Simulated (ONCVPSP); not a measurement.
## lead: ONCV pseudisation with PBEsol, scalar-relativistic reference atom.

Pb, optimised norm-conserving Vanderbilt (ONCV), made with ONCVPSP 4.0.1 (PBEsol, scalar-relativistic). Core [Xe], reference 4f14 5d10 6s2 (charge +2). Waves: 6s: rc 1.60 bohr, ncon 4, nbas 7, qcut 3.7 1/bohr, 2 projectors, debl 0.3 Ha; p scattering state at 0.13 Ha: rc 2.10 bohr, ncon 4, nbas 7, qcut 3.6 1/bohr, 2 projectors, debl 2.3 Ha; 5d: rc 1.95 bohr, ncon 3, nbas 7, qcut 7.7 1/bohr, 2 projectors, debl 2.9 Ha; 4f: rc 0.80 bohr, ncon 3, nbas 8, qcut 23.4 1/bohr, 2 projectors, debl 2.2 Ha. Local part: polynomial inside 0.60 bohr (lpopt 5, dvloc0 2 Ha). Core correction: none.

Problem. Does the generator finish with these settings?

Solution. No. ONCVPSP 4.0.1 stopped with "optimize: ERROR ps0norm > uunorm, code will stop": the continuity conditions at rc already need more norm inside rc than the all-electron wave has, so norm conservation cannot be met. It happened in the s channel.

Time and hardware: the ONCVPSP run behind this lasted 0.22 s of wall time on one thread (processor not recorded).
